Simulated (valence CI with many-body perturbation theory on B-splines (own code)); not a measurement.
Results of a calculation; reference values are marked as such.
**Mt45+: what the settings do**

Method: configuration interaction combined with many-body perturbation theory (CI+MBPT): four valence electrons over a frozen Dirac-Fock core [Kr] 4d10 4f14, a basis of 6 s, 6 p, 5 d, 3 f, 1 g functions for each j, with the one-electron correlation potential Σ1 (screened to all orders), the two-electron term Σ2, the three-electron term Σ3, Breit, model QED; selected single and double excitations, second order for the rest, scaled by the run's own slope (own B-spline code, finite nucleus).

The last digits are not significant, and no measured levels were compared; by estimate large intervals hold to a few tenths of a per cent, small ones and those within an open d or f shell to about a per cent. The list stops below the first excitations out of the core. The start configuration was taken from a lighter ion of the sequence.

The reference run has the lowest level (5s^2 5p1/2^2) J=0 and an ionisation energy of 2046.37 eV. Its largest variational space holds 4886 state functions.

Levels are named by their leading jj configuration (3d3/2^4 stands for four electrons in 3d with j = 3/2), which in mixed levels can hold well under half, so a name can repeat and another be missing.

Changed runs:
A. core polarisation of operators on → off
B. orbitals per symmetry with explicit Σ2 and valence Breit (the others get mean screening factors) 5 → 2; core polarisation of operators on → off
C. highest l in the core sums 6 → 7
D. factor on the speed of light 1 → 0.9 (bad on purpose)

Excitation energies of the reference run in cm⁻¹, and shifts in cm⁻¹:

```tsv
Level	Reference	A	B	C	D
(5s^2 5p1/2 5p3/2) J=1	1778940	0	+121	-60	
(5s^2 5p1/2 5p3/2) J=2	1806170	0	+133	-60	
(5s 5p1/2^2 5p3/2) J=2	2627430	0	+120	+20	
(5s 5p1/2^2 5p3/2) J=1	2719050	0	+122	+19	
Ionisation energy (eV)	2046.37	0	+0.06	-0.041	+114.66
```

A blank means that the level has no clear partner in that run.

No effect on these energies: A.

Cost: 5 timed runs behind this needed 55 to 78 s of wall time each (median 70 s), on one thread of Arm Neoverse V1. The hosts were shared, so the times are rough.
